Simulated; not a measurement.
Bend profile

CH3BBrCl (SMILES CB(Cl)Br), singlet, at its PBE0-D4/def2-TZVP minimum:

C1  (0.057, 0.757, 0.032)
B2  (0.022, -0.794, 0.006)
Cl3  (1.080, -1.768, 0.994)
Br4  (-1.220, -1.706, -1.137)
H5  (0.820, 1.157, 0.699)
H6  (0.223, 1.144, -0.978)
H7  (-0.921, 1.141, 0.339)
(Å)

The angle H5–C1–H7 (108.9° at the minimum) is set to the values below, H5, with anything bonded beyond it, turning rigidly in the plane of the angle. Each method's energies count from its own value at the PBE0-D4 minimum structure. Computed with an electronic-structure code (basis: def2-TZVPP); correlated methods freeze the cores. Filled d shells of the heavier atoms are correlated. The def2 sets are not built for correlating such inner shells, so the correlated values are less sure here.

CCSD(T) energies along the scan:
```csv
angle (°),CCSD(T) (eV)
78.9,0.709
86.4,0.399
93.9,0.178
101.4,0.045
108.9,0.000
116.4,0.044
123.9,0.177
131.4,0.399
138.9,0.710
```
They count from the CCSD(T) energy at the PBE0-D4 minimum.

Minimum and curvature along this coordinate at CCSD(T): A fifth-order fit through the nearest points gives 109.0°, with a curvature of about 1.6 meV/deg².

Largest difference from the CCSD(T) curve over the scan: r2SCAN-D4 0.017; wB97M-V 0.020; MP2 0.004 eV. Each curve counts from its own value at the minimum.

T1 diagnostic: at most 0.010.

For scale, one of the runs: CCSD(T)/def2-TZVPP, 194 basis functions (an equivalent command: `dft run in.yaml --threads 4`). Hardware: 4 CPU threads, shared host. Wall time 61 s; peak host memory 2.2 GiB.
